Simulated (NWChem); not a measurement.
```csv
,SMILES,formula,geometry optimised at
A,C(Cl)(Cl)(F)Br,CBrCl2F,PBE0/def2-SVP
B,O([Si@@H](F)C=C)C,C3H7FOSi,B3LYP/6-31G* (spherical d)
C,[O]([SiH3])[GeH3],GeSiH6O,PBE-D3(BJ)/def2-SVP
D,[W](=[O])([F])([NH2])=[S],WNH2SOF,PBE0/def2-SVP
```

### Question
Rank by vertical ionisation energy (ΔSCF), lowest first, as NWChem gives it at B3LYP/def2-SVP; def2 core potentials past Kr. Flexible species stand in one conformer each, which need not be the lowest.

### Answer
D (9.81 eV), B (10.08 eV), C (10.36 eV), A (10.73 eV)
